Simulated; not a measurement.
Results of a calculation; reference values are marked as such.
Ionisation ladder of potassium, from K14+ to K16+. Each ion is in the ground configuration listed by NIST, and IE = E(next ion) - E(this ion). Code: a radial shooting solver on a logarithmic mesh with Libxc functionals. Model: Dirac Kohn-Sham, BLYP, spin-unpolarised, spherical densities, finite nucleus; open shells are shared between the two j in proportion to 2j + 1; Fermi nuclear charge, rms radius 3.4349 fm.

species	configuration	E (hartree)	IE, Delta-SCF (eV)	-e(HOMO) (eV)	HOMO	<r> HOMO (bohr)	IE, NIST (eV)	kind	error (eV)
K14+	[He] 2s2 2p1	-455.93140	857.41	818.46	2p3/2	0.301	860.9	semi-emp.	-3.5
K15+	[He] 2s2	-424.42221	969.64	937.48	2s1/2	0.341	967.7	semi-emp.	+1.9
K16+	[He] 2s1	-388.78842	1031.9	1001.5	2s1/2	0.336	1034.5	theory	-2.7

Reference values: NIST Atomic Spectra Database (exp. = measured, semi-emp. = semi-empirical, theory = theoretical value adopted there). The ionisation energy per charge of the ion left behind rises most, in proportion, at K15+ ([He] 2s2), from 57.161 to 60.603 eV. Spin polarisation and multiplet splitting are left out, so open shells lie too high by an amount that depends on their filling.

Beside tabulated values, note that spin-unpolarised runs miss the spin-polarisation part of the exchange energy of open shells.

Run times: 4 timed runs behind this needed 0.02 to 3.1 s of wall time each, on one thread (processor not recorded).
